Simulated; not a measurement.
`[OH][In]([OH])[O][SiH3]` + `C#CN` → `C#CN[SiH3]` + `[OH][In]([OH])[OH]`  (ligand exchange at the Si–O bond)

Computed with an electronic-structure code on PBE0-D4/def2-TZVP structures; ΔE is electronic, products minus reactants. CBS: MP2 limit from def2 TZ/QZ plus the TZ coupled-cluster correction, frozen cores. This one scheme is used for every species. Functionals use def2-TZVPP. def2 core potentials past Kr. For In outer-core shells are correlated without core-valence functions, which leaves a few kJ/mol of doubt a bond. One conformer a species, not always the lowest.

`[OH][In]([OH])[O][SiH3]`:

Z-matrix (Å, degrees):
```
Si
O 1 1.629
H 1 1.497 2 111.0
H 1 1.488 2 110.6 3 119.6
H 1 1.488 2 110.6 3 -119.6
In 2 1.969 1 134.0 3 -0.4
O 6 1.960 2 117.9 1 -179.5
O 6 1.973 2 119.0 1 0.5
H 7 0.961 6 111.7 2 -180.0
H 8 0.961 6 111.7 2 -0.0
```

`C#CN`:

```xyz
6

C    -1.352   -0.400   -0.318
C    -0.241   -0.007   -0.084
N     0.987    0.489    0.146
H    -2.334   -0.751   -0.522
H     1.205    0.652    1.117
H     1.735    0.017   -0.339
```

`C#CN[SiH3]`:

```xyz
9

C     0.229    0.050    2.352
C     0.486    0.096    1.178
N     0.714    0.137   -0.139
Si   -0.530   -0.106   -1.333
H     0.014    0.011    3.392
H     1.665    0.322   -0.418
H     0.161    0.017   -2.640
H    -1.144   -1.449   -1.188
H    -1.593    0.922   -1.205
```

`[OH][In]([OH])[OH]`:

Cartesian coordinates in Å:
```
O 0.280 -0.916 -1.725
In 0.000 0.000 0.000
O -0.107 -1.048 1.668
O -0.173 1.964 0.057
H 0.348 -1.869 -1.622
H -0.245 -0.490 2.438
H -0.104 2.359 -0.816
```

```
             level  ΔE (kJ/mol)  difference from CCSD(T)/CBS
       LDA (SPW92)         40.8                         -9.9
         r2SCAN-D4         49.6                         -1.1
        r2SCANh-D4         50.4                         -0.3
        r2SCAN0-D4         51.4                          0.7
              BLYP         43.9                         -6.8
           r2SCANh         50.4                         -0.3
         CAM-B3LYP         49.8                         -0.9
SCS-MP2/def2-TZVPP         51.3                          0.6
CCSD(T)/def2-TZVPP         51.0                          0.3
    MP2/def2-QZVPP         49.2                         -1.5
       CCSD(T)/CBS         50.7                            0
```

What do rigid-rotor, harmonic-oscillator terms from PBE0-D4/def2-TZVP frequencies (298.15 K, 1 bar) make of the CCSD(T)/CBS value? (Best estimate.)

The calculation gave: ΔZPE = -1.9 kJ/mol, ΔH = +48.1 kJ/mol, ΔS = -13 J/(mol·K), ΔG = +52.1 kJ/mol. Modes under 50 cm⁻¹ make the entropy rough.

Largest T1 diagnostic among the species: 0.017.

Leaving LDA and LC-ωPBE aside and taking each functional with its dispersion term where it has one, the values, not all of them listed here, spread over 16.7 kJ/mol, from revPBE-D4 to BHLYP-D4. From PBE to PBE0 (25 % exact exchange), in def2-TZVPP and without D4, ΔE moves by +4.6 kJ/mol.

CCSD(T)/CBS has its own doubt, a few kJ/mol and more with outer-core shells, so smaller differences from it don't rank the levels.

Wall times of runs on species here (6 to 10 atoms): revPBE-D4/def2-TZVPP single point (4 runs), 0.5 to 2.6 s each on 2 to 4 threads; BHLYP-D4/def2-TZVPP single point (4 runs), 0.65 to 4.3 s each on 2 to 4 threads; r2SCAN-D4/def2-TZVPP single point (4 runs), 0.95 to 5.5 s each on 2 to 4 threads; r2SCANh-D4/def2-TZVPP single point (4 runs), 0.9 to 6 s each on 2 to 4 threads; CCSD(T)/def2-TZVPP single point (4 runs), 3.3 s to 4.8 min each on 2 to 4 threads, plus one NVIDIA H100 GPU for one of the runs; PBE0-D4/def2-TZVP vibrational analysis (4 runs), 15 s to 4.6 min each on 2 to 4 threads. They ran on AMD EPYC 7B13 or Arm Neoverse V1 (where recorded). Some hosts and some GPUs were shared with other jobs. The program was a development build.
